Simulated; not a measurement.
Results of a calculation; reference values are marked as such.
Correlation energies from several functionals, in hartree. Species: U19+ [Xe] 4f14 5d5; Re [Xe] 4f14 5d5 6s2. Code: a radial shooting solver on a logarithmic mesh with Libxc functionals. Model: non-relativistic Kohn-Sham, exchange-only LDA, spin-polarised, spherical densities, point nucleus. Every spin shell is full or empty, so the densities are truly spherical. Functionals are evaluated on that one density, not self-consistently.

functional     U19+       Re
PW92        -8.4053  -7.6626
VWN5        -8.4378  -7.6949
Chachiyo    -8.3249  -7.5723
PBEsol      -5.3773  -5.0159
P86         -5.4443  -5.0345
PW91        -5.1921  -4.8015
AM05        -7.9445  -7.2109
OP (B88)    -4.1083  -3.8955
TPSS        -4.7980  -4.4668
SCAN        -4.8052  -4.5354
B95         -6.1920  -5.5374

Time and hardware: of two timed runs behind this, the shorter took 0.36 s of wall time and the longer 0.4 s, on one thread (processor not recorded).
